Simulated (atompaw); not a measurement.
## Varying the PAW (atompaw) potential for Tl (Z = 81)

Base potential:

atompaw 4.2.0.5 input, output lines left out:

```
Tl 81
LDA-PW scalarrelativistic loggrid 2001 logderivrange -3 5 201
6 6 5 4 0 0
6 1 1
0 0 0
c
c
c
c
c
v
c
c
c
c
v
c
c
v
c
2
2.70 2.55 2.55 1.40
y
1.9
n
y
2.65
n
y
0.05
n
bloechl sinc
3 -0.5 vpsmatchnc
```

Cutoffs, loose and tight: the cutoffs (Ry, on a coarse ladder) from which the occupation-weighted sum of valence levels, in a spherical-Bessel basis at the reference potential, stays within 10 and 1 mRy of its value at 400 Ry. They see the waves, projectors and local potential, not the compensation charge or the core. A dash means not determined.

A true bound ghost makes a file unfit for plane-wave use even where its test errors are small: the radial tests pick states by their node count and pass the ghost by.

| change | outcome | cutoff, loose | cutoff, tight | bound ghosts |
| --- | --- | --- | --- | --- |
| base | generated | 50 Ry | 70 Ry | s |
| core [Kr] 4d10 4f14 5s2, valence charge 19; reference 5p6 5d10 6s2 6p1; waves now 6s (bound); 6s channel at 0.05 Ry; 5p (bound); 6p (bound); 5d (bound); 5d channel at 1 Ry; local potential vpsmatchnc scheme with l = 3 at -0.5 Ry, radius 1.70 bohr; core correction smooth core density matched at 1.45 bohr; augmentation sinc compensation charge, radius 2.05 bohr; PAW radius 2.25 bohr; waves and projectors: bloechl | failed: atompaw: The overlap operator has at least one negative eigenvalue! | – | – | – |
| core correction smooth core density matched at 1.44 bohr | generated | 50 Ry | 70 Ry | s |
| waves 6s (bound): rc 2.70 bohr; 6s channel at 1.9 Ry: rc 2.70 bohr; 6p (bound): rc 2.70 bohr; 6p channel at 2.65 Ry: rc 2.70 bohr; 5d (bound): rc 2.70 bohr; 5d channel at 0.05 Ry: rc 2.70 bohr; augmentation sinc compensation charge, radius 2.55 bohr; PAW radius 2.70 bohr; waves and projectors: custom rrkj gramschmidtortho | failed: atompaw: The overlap operator has at least one negative eigenvalue! | – | – | – |
| augmentation sinc compensation charge, radius 1.62 bohr; PAW radius 2.70 bohr; waves and projectors: bloechl | generated | 50 Ry | 70 Ry | s |
| functional PBE | generated | 50 Ry | 70 Ry | s |
| wave 5d channel at 0.05 Ry becomes 5d channel at -0.56 Ry | generated | 50 Ry | 70 Ry | s |
| local potential vpsmatchnc scheme with l = 3 at -0.5 Ry, radius 1.68 bohr | failed: atompaw: The overlap operator has at least one negative eigenvalue! | – | – | – |
| local potential bessel scheme, radius 2.55 bohr | generated | 35 Ry | 40 Ry | none |
| waves 6s (bound): rc 2.70 bohr; 6s channel at 1.9 Ry: rc 2.70 bohr; 6p (bound): rc 2.70 bohr; 6p channel at 2.65 Ry: rc 2.70 bohr; 5d (bound): rc 2.70 bohr; 5d channel at 0.05 Ry: rc 2.70 bohr; augmentation sinc compensation charge, radius 2.55 bohr; PAW radius 2.70 bohr; waves and projectors: custom rrkj vanderbiltortho | failed: atompaw: The overlap operator has at least one negative eigenvalue! | – | – | – |
| functional PBEsol | generated | 50 Ry | 70 Ry | s |

Question: What comes out with this change to the base: core [Xe], valence charge 27; reference 4f14 5d10 6s2 6p0.5; waves now 6s (bound); 6s channel at -0.45 Ry; 6p (bound); 6p channel at 1.25 Ry; 5d (bound); 5d channel at -0.35 Ry; 4f (bound); 4f channel at -7.45 Ry; local potential vpsmatchnc scheme with l = 4 at -0.5 Ry, radius 2.75 bohr; core correction smooth core density matched at 1.60 bohr; augmentation sinc compensation charge, radius 2.50 bohr; PAW radius 3.00 bohr; waves and projectors: bloechl?

Answer: outcome: generated; cutoff, loose: 40 Ry; cutoff, tight: 55 Ry; bound ghosts: s.

Question: What comes out with this change to the base: all radii scaled by about 0.93 (s 2.50, p 2.50, d 2.50 bohr); local potential vpsmatchnc scheme with l = 3 at -0.5 Ry, radius 2.36 bohr; augmentation sinc compensation charge, radius 2.36 bohr; PAW radius 2.50 bohr; waves and projectors: bloechl; core correction smooth core density matched at 1.30 bohr?

Answer: outcome: failed: atompaw: terminating projector 1000. Cause: the iteration for the Blöchl projector did not settle.

Time and hardware: 13 timed runs behind this (5 unconverged or failed) lasted 13 to 17 s of wall time each (median 13 s), on one thread (processor not recorded).
